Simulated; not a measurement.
`[SiH3][SiH]1[SiH2]S1` + `OC(F)(F)F` → `FC(F)(F)O[SiH3]` + `[SiH2]1[SiH2]S1` at 400 K and 1 bar (cleavage of the Si–Si bond).

Isolated molecules relaxed with PBE0-D4/def2-TZVP; ΔE leaves out vibrations. CCSD(T)/CBS is the MP2 limit (def2-TZVPP, def2-QZVPP) plus CCSD(T) − MP2 in def2-TZVPP, frozen cores. One conformer a species, not always the lowest.

| species | CCSD(T)/CBS energy (Eh) | H − E (kJ/mol) | S (J/(mol·K)) |
| --- | --- | --- | --- |
| `[SiH3][SiH]1[SiH2]S1` | -1268.63937 | 174.9 | 397.7 |
| `OC(F)(F)F` | -413.21409 | 98.5 | 312.1 |
| `FC(F)(F)O[SiH3]` | -703.52608 | 148.6 | 383.7 |
| `[SiH2]1[SiH2]S1` | -978.35432 | 118.3 | 315.4 |

H − E and S are ideal-gas, rigid-rotor, harmonic terms from PBE0-D4/def2-TZVP, for one conformer and one mirror image of each species. 1 Eh = 2625.50 kJ/mol, R = 8.31446 J/(mol·K).

Question: By hand: ΔE, ΔH, ΔS and ΔG.

Answer: ΔE = (-703.52608) + (-978.35432) − (-1268.63937) − (-413.21409) = -0.02694 Eh = -70.7 kJ/mol. Δ(H − E) = 148.6 + 118.3 − 174.9 − 98.5 = -6.5, so ΔH = -77.2 kJ/mol. ΔS = 383.7 + 315.4 − 397.7 − 312.1 = -10.7 J/(mol·K). ΔG = -77.2 − 400 × (-10.7)/1000 = -72.9 kJ/mol.

Question: By hand: the equilibrium constant, and the temperature at which ΔG would vanish if ΔH and ΔS stayed fixed.

Answer: log₁₀ K = −ΔG/(RT ln 10) = 9.5. ΔG = 0 at ΔH/ΔS = 7215 K, far beyond where these terms or the molecules hold.

The number of gas molecules stays the same, so ΔS is small and ΔH decides. A doubt of 5 kJ/mol in ΔE shifts log₁₀ K by 0.7 here. Other conformers and mirror images would add mixing entropy, several J/(mol·K) or more a flexible species. Modes under 60 cm⁻¹, often nearly free rotors, make the harmonic entropy too high. These are equilibria of isolated gas molecules and say nothing of rates. Largest T1 diagnostic: 0.014 (customary marks: 0.02 for closed shells, 0.045 for open ones).

Wall times of runs on species here (6 to 10 atoms): PBE0-D4/def2-TZVPP single point (4 runs), 1.4 to 7.5 s each; MP2/def2-QZVPP single point (4 runs), 7.5 to 36 s each; PBE0-D4/def2-TZVP relaxation (4 runs), 6 to 49 s each; PBE0-D4/def2-TZVP vibrational analysis (4 runs), 36 s to 4 min each; CCSD(T)/def2-TZVPP single point (4 runs), 9.5 s to 9.3 min each. They ran on 2 to 4 threads of Arm Neoverse V1 or Intel Xeon 6975P-C (where recorded). Some hosts were shared with other jobs. The program was a development build.
